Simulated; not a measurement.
Pb3+, configuration [Xe] 4f14 5d9 6s1 7s1 (not the ground configuration).

Calculated with a radial shooting solver on a logarithmic mesh with Libxc functionals: Dirac Kohn-Sham, PBE, spin-unpolarised, spherical densities, finite nucleus; open shells fill j = l - 1/2 first; Fermi nuclear charge, rms radius 5.5012 fm.

Energy parts (hartree):
| part | energy |
|---|---|
| total | -20919.3844 |
| kinetic | 24325.4783 |
| electron-nucleus | -52815.2325 |
| Hartree | 7959.1994 |
| exchange-correlation | -388.8295 |

Orbitals (lengths in bohr, moments of r in powers of bohr; <r^-3> diverges for s and p1/2):
| orbital | occ. | eigenvalue (hartree) | <r^2> | <r^-3> | <r> |
|---|---|---|---|---|---|
| 1s1/2 | 2 | -3232.350 | 0.0003576 | - | 0.01606 |
| 2s1/2 | 2 | -578.8685 | 0.005367 | - | 0.06692 |
| 2p1/2 | 2 | -556.2119 | 0.003775 | - | 0.05488 |
| 2p3/2 | 4 | -475.7575 | 0.004956 | 23390 | 0.06380 |
| 3s1/2 | 2 | -140.0352 | 0.03477 | - | 0.1740 |
| 3p1/2 | 2 | -129.7523 | 0.03158 | - | 0.1644 |
| 3p3/2 | 4 | -111.8016 | 0.03792 | 5523 | 0.1807 |
| 3d3/2 | 4 | -94.80622 | 0.02892 | 969.3 | 0.1570 |
| 3d5/2 | 6 | -90.98566 | 0.03064 | 791.2 | 0.1619 |
| 4s1/2 | 2 | -32.80935 | 0.1667 | - | 0.3842 |
| 4p1/2 | 2 | -28.34740 | 0.1691 | - | 0.3853 |
| 4p3/2 | 4 | -23.95301 | 0.2003 | 1358 | 0.4198 |
| 4d3/2 | 4 | -16.66221 | 0.2082 | 216.3 | 0.4245 |
| 4d5/2 | 6 | -15.84178 | 0.2190 | 172.4 | 0.4356 |
| 4f5/2 | 6 | -6.40422 | 0.2430 | 37.91 | 0.4505 |
| 4f7/2 | 8 | -6.21914 | 0.2498 | 35.92 | 0.4568 |
| 5s1/2 | 2 | -6.69193 | 0.8136 | - | 0.8523 |
| 5p1/2 | 2 | -5.16260 | 0.9297 | - | 0.9086 |
| 5p3/2 | 4 | -4.33154 | 1.119 | 253.6 | 0.9967 |
| 5d3/2 | 4 | -2.18848 | 1.713 | 27.89 | 1.222 |
| 5d5/2 | 5 | -2.08509 | 1.820 | 21.80 | 1.260 |
| 6s1/2 | 1 | -1.57613 | 4.525 | - | 2.013 |
| 6p1/2 | 0 | -1.20260 | 5.950 | - | 2.304 |
| 6p3/2 | 0 | -1.08321 | 7.109 | 36.69 | 2.520 |
| 6d3/2 | 0 | -0.65254 | 13.82 | 3.144 | 3.516 |
| 6d5/2 | 0 | -0.64073 | 14.36 | 2.539 | 3.586 |
| 7s1/2 | 1 | -0.65789 | 19.44 | - | 4.195 |

The highest occupied level is 7s1/2 at -17.902 eV. The configuration is held as typed, so some empty levels lie below it. The density falls to 0.001 e/bohr^3 at r = 4.81 bohr. Summed over all electrons, <r^2> = 55.58 bohr^2, which gives a Langevin (diamagnetic) susceptibility term of -44 x 10^-6 cm^3/mol.

Time and hardware: the run behind this took 0.2 s (wall time) on one thread (processor not recorded).
